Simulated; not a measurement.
Ts7+, 110 electrons, occupied as [Xe] 4f14 5d10 5f14 6s1 6p6 6d10 7s1 (not the ground configuration). Method: non-relativistic Kohn-Sham, PBE, spin-polarised, spherical densities, point nucleus; open shells are filled with parallel spins first (spin-orbit coupling, left out, can overturn this in heavy ions); relativity is left out, which matters for an element this heavy; computed with a radial shooting solver on a logarithmic mesh with Libxc functionals.

X-ray form factor f0, the Fourier transform of the density (f0(0) = 110):

sin(theta)/lambda (1/angstrom),f0 (electrons)
0.05,109.169
0.1,106.788
0.15,103.157
0.2,98.678
0.25,93.756
0.3,88.729
0.4,79.238
0.5,71.120
0.6,64.396
0.8,53.856
1,45.671
1.25,37.993
1.5,32.640
2,25.068

Run time: the run behind this needed 0.21 s of wall time on one thread (processor not recorded).
